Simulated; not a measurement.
Compare A (`CC1(F)[SiH2][SiH2]1`) with its isomer B (`FC1[SiH2]C[SiH2]1`).

Computed with an electronic-structure code on PBE0-D4/def2-TZVP structures; ΔE is electronic, products minus reactants. CCSD(T)/CBS is the MP2 limit (def2-TZVPP, def2-QZVPP) plus CCSD(T) − MP2 in def2-TZVPP, frozen cores. DFT in def2-TZVPP. B3LYP here is the variant with VWN-RPA as its local correlation; programs differ in this.

Which isomer does CCSD(T)/CBS put lower? Give the gap. (An estimate is asked.)

The calculation gave: B, by 29.1 kcal/mol.

Give E(B) − E(A) in kcal/mol with HF/def2-TZVPP, ωB97M-V, B2PLYP, CCSD/def2-TZVPP, MP2/def2-TZVPP, B3LYP-D4, PBE0-D4. (An estimate is asked.)

Computed: HF/def2-TZVPP -32.3, ωB97M-V -30.2, B2PLYP -28.6, CCSD/def2-TZVPP -29.6, MP2/def2-TZVPP -30.7, B3LYP-D4 -27.5, PBE0-D4 -27.3. None reverses the order clearly.

Largest T1 diagnostic: 0.013.

From PBE to PBE0 (25 % exact exchange), in def2-TZVPP and without D4, E(B) − E(A) moves by −2.7 kcal/mol. In def2-TZVPP, CCSD(T) changes the Hartree–Fock value by +3.6 kcal/mol (the triples alone add +0.9 kcal/mol) and MP2 changes it by +1.6 kcal/mol.

Wall-clock times of runs on species here (12 atoms): PBE0-D4/def2-TZVPP single point (2 runs), 2 s each; CCSD(T)/def2-TZVPP single point (2 runs), 48 to 49 s each. They ran on 4 threads of Intel Xeon 6975P-C. The hosts were shared, and the program was a development build.
